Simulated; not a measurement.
C₇H₁₇In⁺, that is InEt2(nPr) with one electron fewer. The state is a doublet with charge 1. Geometry PBE-D4/def2-SVP; atoms count from 1.

Cartesian coordinates in Å:
```
In 0.105 0.815 -0.423
C 1.570 1.516 -1.883
C 1.062 1.616 -3.319
H 2.421 0.810 -1.777
H 1.896 2.498 -1.477
H 1.880 1.984 -3.974
H 0.743 0.638 -3.733
H 0.220 2.328 -3.429
C -0.481 -1.487 -1.508
C 0.392 -2.479 -0.829
H -0.231 -1.167 -2.536
H -1.557 -1.463 -1.254
H 0.168 -3.493 -1.251
H 1.474 -2.316 -1.010
H 0.197 -2.568 0.260
C -1.120 0.646 1.372
C -0.325 0.170 2.596
C -1.218 0.091 3.841
H -1.955 -0.039 1.115
H -1.547 1.662 1.517
H 0.525 0.859 2.798
H 0.125 -0.829 2.403
H -2.054 -0.623 3.694
H -0.633 -0.248 4.719
H -1.655 1.080 4.088
```

In the def2 sets In takes a core potential; there is no spin–orbit coupling.

Estimate the Mulliken populations from the PBE0/def2-TZVP orbitals of the program.


| atom | charge (e) | spin (α − β) |
| --- | --- | --- |
| In1 | 0.69 | 0.11 |
| C2 | -0.34 | 0.03 |
| C3 | -0.39 | 0.00 |
| H4 | 0.17 | 0.00 |
| H5 | 0.18 | 0.01 |
| H6 | 0.17 | 0.00 |
| H7 | 0.13 | 0.00 |
| H8 | 0.15 | 0.00 |
| C9 | -0.29 | 0.78 |
| C10 | -0.39 | -0.04 |
| H11 | 0.17 | -0.01 |
| H12 | 0.19 | -0.02 |
| H13 | 0.20 | 0.08 |
| H14 | 0.16 | 0.01 |
| H15 | 0.16 | 0.01 |
| C16 | -0.38 | 0.04 |
| C17 | -0.23 | 0.00 |
| C18 | -0.36 | 0.00 |
| H19 | 0.15 | 0.00 |
| H20 | 0.17 | 0.00 |
| H21 | 0.13 | 0.00 |
| H22 | 0.12 | 0.00 |
| H23 | 0.13 | 0.00 |
| H24 | 0.16 | 0.00 |
| H25 | 0.14 | 0.00 |
Mulliken values and Mayer orders depend strongly on the basis.

Where does the spin sit?

Summed by element: In 0.11, C 0.81, H 0.08, of 1 unpaired in all. Largest on single atoms: C9 0.78, In1 0.11, H13 0.08.

And the Mayer bond orders between bonded heavy atoms (over 0.3)?

In1–C2 0.94 (2.18 Å); In1–C9 0.35 (2.61 Å); In1–C16 0.94 (2.18 Å); C2–C3 1.00 (1.53 Å); C9–C10 1.06 (1.49 Å); C16–C17 0.99 (1.54 Å); C17–C18 1.00 (1.53 Å).
